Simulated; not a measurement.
C11H39O20Sn12²⁺ (relaxed from a model of [(RSn)12O14(OH)6]2+, R = Me, whose bonding it doesn't keep). The state is a doublet with charge 2. Geometry r2SCAN-D4/def2-SVP, basis def2-SVP.

Cartesian coordinates in Å:
```
Sn -2.230 -2.308 1.099
Sn -1.475 0.082 3.404
Sn 0.897 -2.168 2.452
Sn -0.481 1.732 0.931
Sn 3.026 -0.820 0.251
Sn -2.185 -1.055 -2.002
Sn 0.712 -2.468 -1.391
Sn -3.294 1.292 -0.004
Sn 2.152 1.537 2.351
Sn 2.142 2.845 -0.795
Sn 1.287 0.367 -3.016
Sn -1.100 2.698 -2.197
O -0.699 -0.998 1.720
O -1.250 -2.501 -0.771
O -3.123 -0.775 -0.128
O -2.358 1.277 1.854
O 0.163 1.391 2.943
O 1.603 -2.373 0.462
O 2.282 -0.532 2.208
O -1.830 2.854 -0.221
O 1.192 2.990 1.086
O 2.183 -0.959 -1.635
O 2.976 1.238 0.392
O -0.228 -1.067 -2.676
O -2.409 0.995 -1.936
O 0.526 1.516 -1.377
O -2.899 -1.459 2.966
O -0.690 -3.544 1.967
O -0.069 -1.331 4.189
O 2.768 1.854 -2.575
O 0.580 3.999 -1.760
O -0.159 1.719 -3.839
C -3.751 -3.793 0.918
C -2.280 0.925 5.183
C 2.182 -3.523 3.483
C 5.011 -1.576 0.245
C -3.475 -1.963 -3.424
C 1.237 -4.249 -2.421
C -5.289 2.009 -0.040
C 3.484 2.413 3.748
C 3.662 4.336 -0.691
C 2.115 -0.327 -4.856
C -2.327 4.064 -3.281
H -3.799 -1.512 3.318
H -0.822 -4.418 2.360
H 0.276 -1.347 5.092
H 3.592 2.012 -3.056
H 0.497 4.960 -1.669
H -0.364 1.851 -4.776
H -3.906 -4.287 1.887
H -4.682 -3.310 0.591
H -3.432 -4.531 0.170
H -1.498 1.530 5.663
H -3.126 1.569 4.905
H -2.613 0.122 5.857
H 2.608 -4.224 2.753
H 2.987 -2.951 3.966
H 1.609 -4.075 4.241
H 5.175 -2.135 -0.686
H 5.712 -0.732 0.306
H 5.142 -2.237 1.112
H -4.448 -1.455 -3.404
H -3.022 -1.874 -4.421
H -3.596 -3.023 -3.161
H 0.605 -4.342 -3.314
H 2.294 -4.193 -2.710
H 1.074 -5.105 -1.753
H -5.409 2.732 0.778
H -5.468 2.496 -1.008
H -5.973 1.160 0.092
H 4.501 2.051 3.547
H 3.430 3.504 3.629
H 3.169 2.128 4.761
H 3.756 4.837 -1.664
H 3.383 5.067 0.080
H 4.613 3.855 -0.421
H 1.385 -0.984 -5.348
H 2.345 0.528 -5.508
H 3.034 -0.890 -4.642
H -2.787 4.762 -2.568
H -1.713 4.619 -4.004
H -3.108 3.499 -3.807
```

```csv
run,HOMO (eV),LUMO (eV)
A,-9.14,-8.17
B,-12.89,-3.91
C,-9.94,-7.56
D,-8.84,-8.30
```

In the def2 sets Sn takes a core potential; there is no spin–orbit coupling. Single mean-field runs in def2-SVP are fitted with def2-universal-jkfit.

HOMO and LUMO are taken over both spins.

Problem. The runs used HF, PBE, PBE0, r2SCAN. Estimate which is which.

Solution. A r2SCAN (0 % exact exchange); B HF (100 % exact exchange); C PBE0 (25 % exact exchange); D PBE (0 % exact exchange). Exact exchange lowers occupied and raises empty levels; among semilocal functionals meta-GGAs tend to open the gap a little, and such runs are hard to tell apart. The gap grows from 0.53 eV (PBE) to 8.98 eV (HF).

Run times: 4 timed runs behind this (inputs of 82 atoms) took 9.5 to 23 s of wall time each, on one NVIDIA H100 GPU, with 11 threads of AMD EPYC 7R13. For example: r2SCAN-D4/def2-SVP single point, 11 s. Launch command: `dft run in.yaml --threads 11 --pin off --events-out ev --progress --plain --max-ram 174080MiB --backend cuda --devices 0, --max-vram 75GiB`. The hosts were shared, so the times are rough. The program was a development build.
